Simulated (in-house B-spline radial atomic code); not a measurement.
Ionisation energies along the 78-electron series, configuration [Xe] 4f14 5d10, as differences of self-consistent energies. Dirac energy differences include first-order Breit, QED and recoil terms. NIST's values go from ground level to ground level; the uncertainty of those that are theory runs from under 0.1 % in few-electron ions to several per cent in heavy many-electron ones. Computed with an all-electron radial atomic-structure program (B-spline basis): Dirac-Hartree-Fock, average of the configuration, finite nuclei.

For ions that NIST doesn't list, the configuration is carried over from the isoelectronic series.

```tsv
ion	configuration after	ionisation energy (eV)	IE/(q+1)² (eV)	Breit and QED recoil part (eV)	tabulated value (eV)	tabulated kind	computed minus tabulated (eV)
Fm22+	[Xe] 4f14 5d9	623.2	1.1782	-0.31606	616	tabulated theory	7.2
Md23+	[Xe] 4f14 5d9	665.7	1.1557	-0.34892	659	tabulated theory	6.7
No24+	[Xe] 4f14 5d9	?	?	?	?	tabulated theory	?
Lr25+	[Xe] 4f14 5d9	?	?	?	?	tabulated theory	?
Rf26+	[Xe] 4f14 5d9	799.9	1.0973	-0.45841	791	tabulated theory	8.9
Db27+	[Xe] 4f14 5d9	847.0	1.0804	-0.49866	838	tabulated theory	9.0
Sg28+	[Xe] 4f14 5d9	895.3	1.0646	-0.54086	885	tabulated theory	10.3
Bh29+	[Xe] 4f14 5d9	944.7	1.0497	-0.58505	934	tabulated theory	10.7
Hs30+	[Xe] 4f14 5d9	995.3	1.0357	-0.63126	984	tabulated theory	11.3
Mt31+	[Xe] 4f14 5d9	1047.1	1.0225	-0.67957	1035	tabulated theory	12.1
Ds32+	[Xe] 4f14 5d9	?	?	?	?	tabulated theory	?
Rg33+	[Xe] 4f14 5d9	1154.1	0.99835	-0.78252	-	-	-
```

Q: Fill in the row of No24+.

A: ionisation energy (eV): 709.2; IE/(q+1)² (eV): 1.1348; Breit and QED recoil part (eV): -0.38357; tabulated value (eV): 701; computed minus tabulated (eV): 8.2.

Q: Fill in the row of Lr25+.

A: ionisation energy (eV): 754.0; IE/(q+1)² (eV): 1.1154; Breit and QED recoil part (eV): -0.42006; tabulated value (eV): 745; computed minus tabulated (eV): 9.0.

Q: Fill in the row of Ds32+.

A: ionisation energy (eV): 1100.0; IE/(q+1)² (eV): 1.0101; Breit and QED recoil part (eV): -0.72998; tabulated value (eV): 1087; computed minus tabulated (eV): 13.0.

Where a p, d or f electron is removed, the computed value is a mean over both j, so it misses the tabulated one by a part of the spin-orbit splitting; averaging over terms and missing correlation add to the gap, relatively most at low charge.

Cost: 24 timed runs behind this took 0.56 to 2 s of wall time each (median 1.1 s), on one thread (processor not recorded).
